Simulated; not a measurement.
Basis sets compared for Na₂₁⁻. Total charge -1; singlet. Geometry PBE/def2-SVP. The program on 2 threads of AMD EPYC 7R13 on a shared host and a share (18 GiB) of an NVIDIA H100 80GB HBM3; times are rough, and most runs start from earlier orbitals.

Cartesian coordinates in Å:
```
Na 2.7670 -5.4884 -2.4724
Na 1.5175 -4.3651 3.6529
Na -0.0420 0.9705 7.8843
Na -2.4559 1.5561 1.2785
Na 2.8666 -6.3974 0.9628
Na 1.9413 -1.8472 -2.2985
Na -1.1860 -0.9178 -1.1518
Na 2.4420 -3.6089 -5.3756
Na 0.6821 -1.7789 5.9175
Na -0.4172 1.3933 4.4471
Na -1.2493 2.6019 -5.5226
Na -1.6946 5.3435 -3.3922
Na 0.9377 1.1585 0.8363
Na -2.6163 2.1313 -2.1433
Na -0.5667 -1.6065 2.4737
Na 0.0204 4.2554 -0.4591
Na -1.1373 4.4499 2.9093
Na -3.2601 4.9954 0.0634
Na -0.0263 -0.7470 -5.0262
Na 0.8331 1.7665 -2.6980
Na 0.6440 -3.8653 0.1137
```

Single mean-field runs in def2-TZVP are fitted with def2-universal-jkfit. The restricted singlet is unstable towards broken spin symmetry in Hartree–Fock (as tested in another run); at PBE/def2-SVP, PBE/def2-TZVP, PBE0/def2-SVP, PBE0/def2-TZVP this wasn't settled. Another isomer (singlet) lies 1.18 eV lower at PBE0/def2-TZVP; other spin states weren't run for this one.

| level | functions | energy (Eh) | HOMO (eV) | LUMO (eV) | wall time |
| --- | --- | --- | --- | --- | --- |
| PBE/def2-SVP | 315 | -3404.7456 | -0.76 | -0.30 | 9 s |
| PBE0/def2-SVP | 315 | -3405.0267 | -1.06 | 0.05 | 12 s |

(1) Estimate the rows for PBE/def2-TZVP (with forces), PBE0/def2-TZVP.

## Answers

(1) 
```tsv
level	functions	energy (Eh)	HOMO (eV)	LUMO (eV)	wall time
PBE/def2-TZVP (with forces)	672	-3405.9977	-0.79	-0.34	12 s
PBE0/def2-TZVP	672	-3406.2663	-1.09	0.02	7.5 s
```
